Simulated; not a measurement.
Reactions of C3H6B2 (`CBC1=CB1`).

Calculated with an electronic-structure code (gas phase, PBE0-D4/def2-TZVP geometries, no zero-point term in ΔE). CBS: MP2 limit from def2 TZ/QZ plus the TZ coupled-cluster correction, frozen cores. This one scheme is used for every species. DFT in def2-TZVPP. B3LYP here is the variant with VWN-RPA as its local correlation; programs differ in this. Elements past krypton have def2 core potentials. For Ga, I outer-core shells are correlated without core-valence functions, which leaves a few kJ/mol of doubt a bond. Scalar relativity is left out up to krypton. One conformer a species, not always the lowest.

```csv
reaction,CCSD(T)/CBS(def2) (kJ/mol)
`CBC1=CB1` + `O[CH2][GaH2]` → `CB[CH2][GaH2]` + `OC1=CB1`,?
`CBC1=CB1` + `CB(N)O` → `COB(C)N` + `BC1=CB1`,103
`CBC1=CB1` + `BS[SiH2]C` → `BS[SiH2]BC` + `CC1=CB1`,?
`CBC1=CB1` + `N[SiH3]` → `CBN[SiH3]` + `B1C=C1`,-83
`CBC1=CB1` + H–F → `CBF` + `B1C=C1`,-95
`CBC1=CB1` + H₂ → `BC` + `B1C=C1`,37
`CBC1=CB1` + `NCS` → `CBSCN` + `B1C=C1`,-64
`CBC1=CB1` + `NB(F)S` → `CNB(F)S` + `BC1=CB1`,?
`CBC1=CB1` + `C=C(C)I` → `C=C(I)BC` + `CC1=CB1`,13
```

**Question.** Fill in the missing values. (Best estimate.)

**Answer.** Computed: `CBC1=CB1` + `O[CH2][GaH2]` → `CB[CH2][GaH2]` + `OC1=CB1`: -62.7 kJ/mol; `CBC1=CB1` + `BS[SiH2]C` → `BS[SiH2]BC` + `CC1=CB1`: +94.9 kJ/mol; `CBC1=CB1` + `NB(F)S` → `CNB(F)S` + `BC1=CB1`: +79.6 kJ/mol.

Largest T1 diagnostic: 0.014, for `BS[SiH2]BC`.

Wall times of runs on species here (2 to 13 atoms): PBE0-D4/def2-TZVPP single point (23 runs), 0.05 to 12 s each; PBE0-D4/def2-TZVP vibrational analysis (15 runs), 0.15 s to 2.8 min each. They ran on 2 to 4 threads of various AMD EPYC, Arm Neoverse and Intel Xeon processors (where recorded). Some hosts were shared, and the program was a development build.
